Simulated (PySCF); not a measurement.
The numbers below are computed, except where a source is named.
SiAsH4Se2

SiAsH4Se2 is a small molecule (built as: end group SiH2), neutral, doublet. The structure, one conformer, was relaxed in the gas phase by PBE0-D3(BJ)/def2-SVP. No frequency run checks that it is a minimum.

SMILES: [SiH2][As]([SeH])[SeH]

Coordinates in Å:
```
Se1    -1.098    1.858   -0.694
As2    -0.347    0.304    0.953
Se3    -1.623   -1.690    0.583
Si4     1.537   -0.355   -0.304
H5     -1.897    2.621    0.281
H6     -1.199   -1.911   -0.811
H7      2.115   -1.597    0.299
H8      2.558    0.741   -0.334
```

EPR values by unrestricted B3LYP, IGLO-III on Si, def2-TZVP-core on As Se, pcH-1 on H (-core: s and p functions uncontracted, three tight s functions added).

(1) Predict g and the largest hyperfine couplings. Where does the spin sit?

(2) How do the isotropic couplings move with BHandHLYP?

## Answers

(1) g = 1.9874, 2.0043, 2.0101. The spin sits on Si4 (86 %, bonded to 1 As + 2 H) by Mulliken populations.
| atom | isotope | isotropic (MHz) | dipolar, principal values (MHz) |
| --- | --- | --- | --- |
| Si4 | 29Si | -476.1 | -155.1, 77.1, 78.0 |
| As2 | 75As | 22.6 | -42.4, -31.6, 74.0 |
| Se3 | 77Se | 32.6 | -13.7, -11.7, 25.4 |
| H8 | 1H | 44.5 | -8.5, 0.9, 7.6 |
| H7 | 1H | 37.8 | -8.5, 0.8, 7.7 |
| Se1 | 77Se | 23.3 | -11.9, -9.0, 20.9 |

(2) Si4 -476.1 to -523.6 MHz, As2 22.6 to 7.3 MHz, Se3 32.6 to 27.2 MHz, H8 44.5 to 48.2 MHz.

Hyperfine couplings lack scalar relativity, which matters from Cu on.

The 2 runs behind this took 21 min in all, one thread each of Arm Neoverse V2 on a shared host, launched as `OMP_NUM_THREADS=1 python cluster_run.py task.json out`.
